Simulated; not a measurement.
Nb(vinyl)4 (C8H12Nb) was relaxed with PBE0-D4 (def2-SVP) in these states: neutral doublet, neutral quartet. The geometries follow in no particular order.

In the def2 sets Nb takes a core potential; there is no spin–orbit coupling.

A:

Cartesian coordinates in Å:
```
Nb 0.010 0.049 -0.014
C -1.634 0.547 1.200
C -1.627 0.342 2.533
H -2.538 0.994 0.754
H -0.766 -0.097 3.054
H -2.474 0.610 3.178
C 1.783 0.139 1.105
C 1.971 0.791 2.270
H 2.657 -0.372 0.662
H 1.159 1.325 2.778
H 2.944 0.821 2.778
C 0.131 1.382 -1.637
C -0.456 1.134 -2.825
H 0.675 2.334 -1.522
H -1.016 0.210 -3.020
H -0.402 1.834 -3.670
C -0.234 -1.916 -0.712
C 0.060 -2.363 -1.950
H -0.614 -2.652 0.017
H 0.447 -1.700 -2.734
H -0.076 -3.411 -2.246
```

B:

```
atom    x (Å)    y (Å)    z (Å)
 Nb1  -0.0488  -0.1339   0.1723
  C2   1.6510  -1.3005   0.5616
  C3   2.1202  -2.4469   0.0246
  H4   2.2065  -0.8994   1.4323
  H5   1.6364  -2.9275  -0.8348
  H6   3.0052  -2.9650   0.4170
  C7  -1.0471  -0.7052  -1.5929
  C8  -0.2647  -1.2583  -2.5416
  H9  -2.1235  -0.6021  -1.7987
 H10   0.8195  -1.3849  -2.4031
 H11  -0.6493  -1.6166  -3.5066
 C12   0.6891   1.8022  -0.1349
 C13   0.6099   2.9000   0.6437
 H14   1.2154   1.9091  -1.1019
 H15   0.1089   2.8856   1.6196
 H16   1.0419   3.8653   0.3499
 C17  -1.2938   0.2014   1.8491
 C18  -2.5507   0.7208   1.4285
 H19  -1.0167   0.0896   2.9149
 H20  -2.7132   1.8010   1.3172
 H21  -3.3962   0.0654   1.1839
```

**Question.** Judge from the bond lengths which geometry belongs to which state (an estimate).

**Answer.** A is the neutral doublet (C17–C18 1.349 Å, Nb1–C17 2.100 Å, Nb1–C12 2.103 Å); B is the neutral quartet (C17–C18 1.424 Å, Nb1–C17 2.115 Å, Nb1–C12 2.095 Å).

At PBE0-D4/def2-TZVP a doublet lies 2.12 eV below the neutral quartet.

Of two timed runs behind this (PBE0-D4/def2-SVP relaxation; inputs of 21 atoms), the shorter took 56 s of wall time and the longer 3.8 min, on 4 threads of Arm Neoverse V2. Launch command: `dft run in.yaml --threads 4 --pin off --events-out ev --progress --plain --max-ram 6963MiB`. The hosts were shared, so the times are rough. The program was a development build.
